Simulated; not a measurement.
Reactions of CH₆ClNSi, SMILES `CN[SiH2]Cl`.

Isolated molecules relaxed with PBE0-D4/def2-TZVP; ΔE leaves out vibrations. CCSD(T)/CBS adds triple-zeta CCSD(T) − MP2 to the extrapolated MP2 energy (def2 sets, frozen cores). This one scheme is used for every species. Functionals use def2-TZVPP. B3LYP here is the variant with VWN-RPA as its local correlation; programs differ in this. For Br, Se outer-core shells are correlated without core-valence functions, which leaves a few kJ/mol of doubt a bond. Scalar relativity is left out up to krypton. Each species was taken in one conformer, which may not be the lowest.

| reaction | CCSD(T)/CBS(def2) (kJ/mol) |
| --- | --- |
| `CN[SiH2]Cl` + `B[Se]C=C` → `B[Se][SiH2]Cl` + `C=CNC` | ? |
| `CN[SiH2]Cl` + `CO[SiH2]N` → `CO[SiH2]N[SiH2]Cl` + CH₃NH₂ | -6 |
| `CN[SiH2]Cl` + `BN` → `BN[SiH2]NC` + HCl | 57 |
| `CN[SiH2]Cl` + `[AlH2][SiH2][ZnH]` → `Cl[SiH2][ZnH]` + `CN[SiH2][AlH2]` | 61 |
| `CN[SiH2]Cl` + CH₃OH → `CN[SiH2]OC` + HCl | 4 |
| `CN[SiH2]Cl` + `C=CNC` → `C=CN(C)[SiH2]Cl` + CH₃NH₂ | ? |
| `CN[SiH2]Cl` + `CC(=O)Br` → `Cl[SiH2]Br` + `CNC(C)=O` | -81 |

**Question.** Fill in the missing values. (An estimate is asked.)

**Answer.** The program gave: `CN[SiH2]Cl` + `B[Se]C=C` → `B[Se][SiH2]Cl` + `C=CNC`: +11.3 kJ/mol; `CN[SiH2]Cl` + `C=CNC` → `C=CN(C)[SiH2]Cl` + CH₃NH₂: -7.7 kJ/mol.

Largest T1 diagnostic: 0.015, for `[AlH2][SiH2][ZnH]`.

Wall times of runs on species here: PBE0-D4/def2-TZVP vibrational analysis (12 runs), 1.5 s to 2.9 min each. They ran on 2 to 4 threads of various AMD EPYC, Arm Neoverse and Intel Xeon processors (where recorded), plus one NVIDIA H100 GPU for one of the runs. Some shared hosts and GPUs; development build.
